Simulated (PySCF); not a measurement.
**Two-component Hartree-Fock for Cm⁹⁰⁺ (curium, charge +90)**

Start: [He] 2s2 2p2; 2p1/2 filled at m_j = -1/2, +1/2. Calculated with PySCF 2.14 in an even-tempered Gaussian basis (16 s from 94 bohr⁻², ratio 2.4; 14 p from 120 bohr⁻², ratio 2.4; 5 d from 390 bohr⁻², ratio 2.6; 4 f from 590 bohr⁻², ratio 2.6): generalised Hartree-Fock with the X2C-1e Hamiltonian and a Gaussian nucleus; one run each with spin-orbit coupling (SO) switched off, then screened by Boettger's factors.

| spinor shell | electrons | ε, spin-free (eV) | ε, screened SO (eV) | weight of nominal j (screened SO) | rms radius, screened SO (bohr) |
| --- | --- | --- | --- | --- | --- |
| 1s1/2 | 2 | -141045.7 | -140824.6 | 1.000 | 0.0142 |
| 2s1/2 | 2 | -35172.8 | -35103.9 | 1.000 | 0.0563 |
| 2p1/2 | 2 | -30992.8 | -34661.0 | 1.000 | 0.0467 |

```
   quantity     spin-free   screened SO
E (hartree)  -15615.22702  -15889.58979
        M_J             0             0
       ⟨J²⟩         2.000         0.000
       ⟨L²⟩         2.000         1.333
       ⟨S²⟩         2.000         1.333
```

Breit and QED terms are absent; they matter most for the inner s and p1/2 levels.

Densities and radii are taken from the X2C orbitals without a picture-change correction, which distorts them close to the nucleus.

Without spin-orbit coupling the j labels of p, d and f shells carry no meaning; the spin-free column gives the mean over the occupied spinors of each nl shell.

Time and hardware: of two timed runs behind this, the shorter took 2.5 s of wall time and the longer 4.9 s, on one thread of Intel Xeon 6975P-C. The hosts were shared with other jobs, which can slow a run. Work shared with other runs, such as the integrals, isn't counted.
